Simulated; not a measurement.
All-electron atom: Th3+ in [Hg] 5f1 6p5.5 7s0.5 (fractional occupations, a model configuration).

Calculated with a radial shooting solver on a logarithmic mesh with Libxc functionals: Dirac Kohn-Sham, PBEsol, spin-unpolarised, spherical densities, finite nucleus; open shells are shared between the two j in proportion to 2j + 1; Fermi nuclear charge, rms radius 5.7848 fm.

Energy parts (hartree):
part                       energy
total                 -26513.7707
kinetic                32058.0503
electron-nucleus      -67981.8359
Hartree                 9862.1555
exchange-correlation    -452.1406

Orbitals (lengths in bohr, moments of r in powers of bohr; <r^-3> diverges for s and p1/2):
orbital      occ.  eigenvalue (hartree)  <r^-3>   <1/r>       <r^4>      <r^2>
1s1/2           2             -4029.549       -   117.8   2.207e-07  0.0002789
2s1/2           2             -747.0996       -   29.65  0.00003027   0.004122
2p1/2           2             -720.6454       -   29.63  0.00001739   0.002850
2p3/2           4             -594.5645   32610   22.21  0.00003172   0.004018
3s1/2           2             -187.7514       -   10.81    0.001079    0.02666
3p1/2           2             -175.5730       -   10.73   0.0009171    0.02398
3p3/2           4             -146.6995    8010   8.774    0.001422    0.03014
3d3/2           4             -126.9821    1422   8.678   0.0009059    0.02268
3d5/2           6             -121.0533    1108   8.274    0.001028    0.02432
4s1/2           2             -47.72559       -   4.631     0.02221     0.1244
4p1/2           2             -42.24909       -   4.524     0.02273     0.1244
4p3/2           4             -34.80469    2085   3.849     0.03402     0.1526
4d3/2           4             -25.96156   345.2   3.667     0.03630     0.1531
4d5/2           6             -24.58401   261.9   3.525     0.04065     0.1622
4f5/2           6             -12.97992   63.48   3.248     0.04572     0.1589
4f7/2           8             -12.62874   59.57   3.195     0.04834     0.1636
5s1/2           2             -11.07918       -   2.036      0.4187     0.5456
5p1/2           2              -8.98896       -   1.924      0.5108     0.5970
5p3/2           4              -7.28199   475.9   1.676      0.7734     0.7342
5d3/2           4              -4.21524   63.77   1.449       1.383     0.9540
5d5/2           6              -3.96524   47.73   1.397       1.568      1.015
5f5/2    0.428571              -0.91286   4.647  0.8604       15.86      2.837
5f7/2    0.571429              -0.88866   4.265  0.8414       17.32      2.963
6s1/2           2              -2.45433       -  0.8614       9.903      2.642
6p1/2     1.83333              -1.85191       -  0.7667       15.52      3.274
6p3/2     3.66667              -1.55993   79.99  0.6725       24.23      4.094
6d3/2           0              -0.84691   7.272  0.4941       83.52      7.429
6d5/2           0              -0.81852   5.454  0.4785       93.81      7.884
7s1/2         0.5              -0.79759       -  0.3806       220.2      12.60
7p1/2           0              -0.63687       -  0.3315       379.0      16.52
7p3/2           0              -0.57668   17.11  0.3016       534.2      19.70

The highest occupied level is 7s1/2 at -21.703 eV. The configuration is held as typed, so some empty levels lie below it. The density falls to 0.001 e/bohr^3 at r = 4.03 bohr. Summed over all electrons, <r^2> = 56.08 bohr^2, which gives a Langevin (diamagnetic) susceptibility term of -44.4 x 10^-6 cm^3/mol.

Timing: the calculation behind this took 0.28 s (wall time) on one thread (processor not recorded).
